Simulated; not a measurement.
Values are calculated unless marked as measured or tabulated.
Problem. The polonium ion Po16+, [Xe] 4f14. Level of theory: non-relativistic Kohn-Sham, r2SCAN, spin-polarised, spherical densities, point nucleus; meta-GGA in the generalised Kohn-Sham scheme (a radial shooting solver on a logarithmic mesh with Libxc functionals). Every spin shell is full or empty, so the densities are truly spherical. Functionals are evaluated on that one density, not self-consistently. Rank these exchange functionals by their error against the exact value of the orbitals, and give that value: LDA, PBE, PBEsol, PW91, PW86, WC, AM05, SOGGA, APBE, TPSS, r2SCAN, MS2, Tao-Mo, TASK, MVS.

Solution. Exact: -361.541 hartree. From best to worst, with 100 (|E| - |E exact|)/|E exact| (equal figures are ties): PW91 +0.03, MVS +0.06, r2SCAN -0.19, APBE +0.24, PBE -0.35, PW86 -0.39, TPSS -0.44, WC -0.64, MS2 -0.68, Tao-Mo -0.84, TASK -1.78, PBEsol -1.80, SOGGA -1.81, AM05 -3.60, LDA -3.82.

The run behind this took 0.22 s of wall time on one thread (processor not recorded).
